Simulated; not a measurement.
Program: an electronic-structure code. Geometries: PBE0-D4/def2-TZVP. ΔE: electronic, gas phase. CBS: MP2 limit from def2 TZ/QZ plus the TZ coupled-cluster correction, frozen cores. This one scheme is used for every species. DFT in def2-TZVPP. B3LYP here is the variant with VWN-RPA as its local correlation; programs differ in this. One conformer a species, not always the lowest.

`FB(Cl)CCl` + `N=C=O` → `O=C=NB(F)Cl` + `CCl`  (ligand exchange at a B–C bond)

(1) Is it downhill or uphill in electronic energy at CCSD(T)/CBS, and by how much? (Estimate.)

(2) What do these levels give: LDA (SPW92), BLYP-D4, BHLYP-D4, PBE, revPBE, B3LYP, r2SCAN0, CAM-B3LYP, RPA@PBE/def2-TZVPP, MP2/def2-SVP, CCSD/def2-SVP, CCSD(T)/def2-TZVPP? (Best estimate.)

(3) What do rigid-rotor, harmonic-oscillator terms from PBE0-D4/def2-TZVP frequencies (298.15 K, 1 bar) make of the CCSD(T)/CBS value? (Best estimate.)

Largest T1 diagnostic among the species: 0.018.

Results:

(1) Computed: Downhill: ΔE = -1.03 eV.

(2) The program gave: LDA (SPW92) -1.02, BLYP-D4 -1.05, BHLYP-D4 -1.12, PBE -1.02, revPBE -1.03, B3LYP -1.11, r2SCAN0 -1.09, CAM-B3LYP -1.10, RPA@PBE/def2-TZVPP -0.99, MP2/def2-SVP -1.16, CCSD/def2-SVP -1.12, CCSD(T)/def2-TZVPP -1.03 eV.

(3) Computed: ΔZPE = +0.05 eV, ΔH = -0.98 eV, ΔS = -6 J/(mol·K), ΔG = -0.96 eV. Modes under 50 cm⁻¹ make the entropy rough.

At CCSD(T), def2-SVP lies −0.08 eV from the extrapolated value and def2-TZVPP −0.01 eV. From BLYP to BHLYP (50 % exact exchange), in def2-TZVPP and without D4, ΔE moves by −0.07 eV.

Wall times of runs on species here (4 to 7 atoms): BLYP-D4/def2-TZVPP single point (4 runs), 0.95 to 3.8 s each; PBE0-D4/def2-TZVPP single point (4 runs), 1.1 to 8.1 s each; PBE0-D4/def2-TZVP relaxation (4 runs), 6.5 to 94 s each; PBE0-D4/def2-TZVP vibrational analysis (4 runs), 16 s to 3.2 min each. They ran on 2 threads of Arm Neoverse V1 (where recorded). Some hosts were shared, so the times are rough. The program was a development build.
